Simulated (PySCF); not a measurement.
C6H5, charge +1, singlet, geometry from GFN2-xTB (a state made from the parent by changing its charge). Base run: M06L/6-31G in PySCF.

Input for PySCF:
```python
from pyscf import gto, scf, dft

mol = gto.M(
    atom='''
C    -1.20625571    0.30686346    0.01768822
C    -0.47037511    1.40125300    0.00954867
C     0.89466640    1.01448359   -0.01054969
C     1.25177523   -0.31844333   -0.01835571
C     0.30117292   -1.31869719   -0.00698579
C    -1.08274824   -1.00614870    0.01322593
H    -0.76997613    2.43505510    0.01592288
H     1.62193312    1.81476787   -0.01917587
H     2.30089124   -0.58533149   -0.03373968
H     0.55764352   -2.36923774   -0.01278488
H    -1.83990468   -1.77111870    0.02234774
''',
    basis='6-31g',
    charge=1,
    verbose=4,
)

mf = dft.RKS(mol)
mf.xc = 'm06l'
mf.kernel()
mf.analyze()
```

The base run was repeated with changes; each row names its change, and settings that it needs were set with it.

| change | ΔE vs base (mEh) | grid points | electrons on the grid |
|---|---|---|---|
| base | 0.000 | 133752 | 39.99995 |
| grids.atom_grid = (30, 110) | -2.080 | 27048 | 39.99996 |
| grids.level = 2 | 0.030 | 94112 | 39.99994 |
| grids.prune = dft.gen_grid.sg1_prune | 0.209 | 59464 | 39.99984 |
| grids.level = 5 | 0.034 | 375568 | 40.00000 |
| grids.prune = dft.gen_grid.treutler_prune | -0.224 | 115680 | 39.99995 |
| grids.radi_method = gauss_chebyshev | 0.032 | 129536 | 39.99995 |
| grids.radi_method = mura_knowles | 0.000 | 126192 | 39.99995 |
| grids.level = 0 | -118.5 | 9616 | 40.03392 |
| grids.atom_grid = (75, 302) | 0.002 | 158904 | 39.99995 |
| grids.level = 1 | -1.450 | 43440 | 39.99986 |
